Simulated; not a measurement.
Molecule: trihydroxysilane, sum formula H₄SiO₃, net charge 0, singlet state. 
Coordinates optimised at B3LYP-D3(BJ)/def2-TZVP:
```xyz
8

Si    -0.0587    -0.0072     0.3320
O     -0.8045     1.2476    -0.4287
O     -0.6054    -1.3510    -0.4279
O      1.5735     0.0304     0.2488
H     -0.3525     0.0077     1.7720
H     -0.6704     2.1355    -0.0886
H     -1.4537    -1.2902    -0.8746
H      1.9903    -0.1684    -0.5943
```

Basis-set convergence of Hartree-Fock and MP2 correlation energies (hartree) with the program. Correlated levels leave the core frozen unless marked. Spin-orbit coupling is left out. Non-relativistic.

```csv
basis,functions,E(HF),"E(corr, MP2)"
cc-pV(D+d)Z,85,-516.01701,-0.65944
cc-pV(T+d)Z,185,-516.13104,-0.84611
cc-pV(Q+d)Z,349,-516.15557,-0.91499
```

Extrapolating the two largest sets (X = 3 and 4) as X^-3: E(corr) = (64·(-0.91499) - 27·(-0.84611))/37 = -0.9653 Eh, an estimate of the basis-set limit. The largest set recovers 94.8 % of it, the smallest 68.3 %.
